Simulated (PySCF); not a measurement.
**CH4N (charge 1, multiplicity 1)**

Method: PBE-D3(BJ)/def2-TZVP // PBE0-D3(BJ)/def2-TZVP (PySCF). In this run the drawn structure C[NH+] lost H2 on optimisation; the values are for the resulting loose complex of HCNH+ and H2.

```
Property                             Value
-------------  ---------------------------
HOMO                             -14.87 eV
LUMO                              -9.25 eV
HOMO–LUMO gap                      5.62 eV
total energy                   -94.7960 Ha
cost           very roughly 7 core-seconds
```

```xyz
6

C      0.3787    -0.6354    -0.4786
N      1.4010    -0.2237    -0.2345
H     -1.7626     1.0950     0.4204
H     -0.5964    -1.0384    -0.7187
H     -1.7380     0.6520     1.0238
H      2.3173     0.1506    -0.0123
```
Charge +1, spin multiplicity 1.
